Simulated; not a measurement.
Results of a calculation; reference values are marked as such.
Ionisation of No+, [Rn] 5f14 7s1, to No2+, [Rn] 5f14, under several functionals. Scalar-relativistic Kohn-Sham, spin-polarised, spherical densities, finite nucleus; open shells are filled with parallel spins first (spin-orbit coupling, left out, can overturn this in heavy ions); a radial shooting solver on a logarithmic mesh with Libxc functionals.

| functional | E(No+) (hartree) | Exc (hartree) | IE (eV) | -e(HOMO) (eV) | <r> HOMO (bohr) | IE error (eV) |
|---|---|---|---|---|---|---|
| revPBE | -36542.0945 | -572.1303 | 12.946 | 10.000 | 3.412 | +0.016 |
| PBE | -36541.4083 | -571.4251 | 13.087 | 10.101 | 3.403 | +0.157 |
| exchange-only B88 | -36537.1797 | -567.0917 | 12.611 | 9.706 | 3.454 | -0.319 |
| Wu-Cohen GGA | -36539.2999 | -569.3129 | 13.031 | 10.172 | 3.376 | +0.101 |
| OLYP | -36552.6708 | -583.0977 | 12.784 | 9.725 | 3.425 | -0.146 |
| BP86 | -36544.6711 | -574.6483 | 13.143 | 10.299 | 3.375 | +0.213 |
| exchange-only LDA | -36512.9563 | -543.0724 | 12.559 | 9.679 | 3.436 | -0.371 |
| HCTH/407 | -36559.0304 | -589.7248 | 12.794 | 9.935 | 3.379 | -0.136 |
| RPBE | -36542.3639 | -572.4022 | 12.964 | 9.970 | 3.422 | +0.034 |

NIST Atomic Spectra Database: 12.93 eV (theoretical). Closest: revPBE. The Delta-SCF values span 0.58 eV, the total energies 46.07 hartree. The highest occupied level is 7s.

Timing: 18 timed runs behind this took 0.36 to 0.52 s of wall time each (median 0.38 s), on one thread (processor not recorded).
